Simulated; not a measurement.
The livermorium anion Lv- inside a hard spherical wall (all orbitals vanish at R), configuration held at [Rn] 5f14 6d10 7s2 7p5 and not refilled when levels cross. Method: scalar-relativistic Kohn-Sham, PBE, spin-polarised, spherical densities, point nucleus; open shells are filled with parallel spins first (spin-orbit coupling, left out, can overturn this in heavy ions); computed with a radial shooting solver on a logarithmic mesh with Libxc functionals. Eigenvalues in eV for spin up, with the zero of energy where the potential of the charges vanishes at infinity; a dash marks a level that is unbound or too diffuse for the functional's potential to be trusted. A positive occupied level is held by the wall or, in an anion where self-interaction has pushed it up, behind a barrier. The pressure on the wall is -dE/dV.

| R (bohr) | E (hartree) | kinetic (hartree) | e(6p) | e(6d) | e(7s) | e(7p) | e(7d, empty) | e(6f, empty) | pressure (GPa) |
|---|---|---|---|---|---|---|---|---|---|
| 20 | -51907.0695 | 73394.557 | -87.862 | -20.001 | -15.909 | 0.232 | 2.763 | 3.271 | < 0.0001 |
| 15 | -51907.0693 | 73394.558 | -87.830 | -19.969 | -15.877 | 0.259 | 3.730 | 4.718 | 0.00118 |
| 7 | -51907.0137 | 73394.830 | -85.858 | -18.026 | -14.059 | 1.851 | 9.580 | 13.495 | 2.34 |
| 6 | -51906.9302 | 73395.187 | -84.274 | -16.489 | -12.679 | 3.243 | 12.658 | 16.798 | 8.61 |
| 4 | -51905.8614 | 73399.677 | -75.270 | -8.084 | -5.138 | 13.457 | 32.200 | 31.335 | 225 |
| 3 | -51901.9008 | 73416.505 | -59.211 | 6.607 | 10.503 | 37.921 | 72.330 | 53.908 | 2240 |
| 2 | -51869.9713 | 73537.982 | -2.385 | 69.046 | 100.17 | 170.65 | 248.16 | 143.77 | 50300 |
| 1.5 | -51772.4382 | 73868.851 | 102.68 | 203.53 | 326.10 | 464.45 | 589.84 | 322.05 | 404000 |

Cost: 8 timed runs behind this took 0.41 to 0.5 s of wall time each (median 0.44 s), on one thread (processor not recorded).
